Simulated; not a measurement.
Reactions of FH3SiTe (`F[SiH2][TeH]`).

Calculated with an electronic-structure code (gas phase, PBE0-D4/def2-TZVP geometries, no zero-point term in ΔE). CCSD(T)/CBS is the MP2 limit (def2-TZVPP, def2-QZVPP) plus CCSD(T) − MP2 in def2-TZVPP, frozen cores. This one scheme is used for every species, atoms too. Open shells (•) are unrestricted, without spin–orbit coupling. Spin–orbit coupling would lower the free atoms: a little for F, Si; strongly for Te. Elements past krypton have def2 core potentials. For Ge, Mg, Te outer-core shells are correlated without core-valence functions, so the limit isn't a true one: a few kJ/mol of doubt a bond, and 10 to 20 or more in all where bonds break to atoms. Scalar relativity is left out up to krypton. Each species was taken in one conformer, which may not be the lowest.

Problem. Order these by ΔE at CCSD(T)/CBS, lowest first. (Best estimate.)
A. `F[SiH2][TeH]` + SiH₄ → `[SiH3][SiH2][TeH]` + H–F
B. `F[SiH2][TeH]` + `FC(F)(F)[O][GeH2][Cl]` → `F[SiH2][O][GeH2][Cl]` + `FC(F)(F)[TeH]`
C. `F[SiH2][TeH]` + `CN(C)[Si]O` → `O[SiH2][TeH]` + `CN(C)[Si]F`
D. `F[SiH2][TeH]` + `OC[NH][GeH3]` → `OCN[SiH2]F` + `[GeH3][TeH]`
E. `F[SiH2][TeH]` + `[NH2][Mg][SH]` → `S[SiH2][TeH]` + `[NH2][Mg][F]`
F. `F[SiH2][TeH]` + `C=CCl` → `C=C(Cl)[TeH]` + `F[SiH3]`
G. `F[SiH2][TeH]` → F• + 3 H• + Si• + Te•

Solution. D (-0.83 eV), B (-0.30 eV), C (-0.12 eV), E (+0.27 eV), F (+1.01 eV), A (+1.26 eV), G (+18.65 eV).

Largest T1 diagnostic: 0.013, for `CN(C)[Si]F`.

Wall times of runs on species here (2 to 12 atoms): PBE0-D4/def2-TZVPP single point (19 runs), 0.15 to 4.6 s each on 2 to 4 threads, plus one NVIDIA H100 GPU for one of the runs; PBE0-D4/def2-TZVP vibrational analysis (17 runs), 1.2 s to 4.8 min each on 2 to 4 threads. They ran on various AMD EPYC, Arm Neoverse and Intel Xeon processors (where recorded). Some hosts and some GPUs were shared, so the times are rough. The program was a development build.
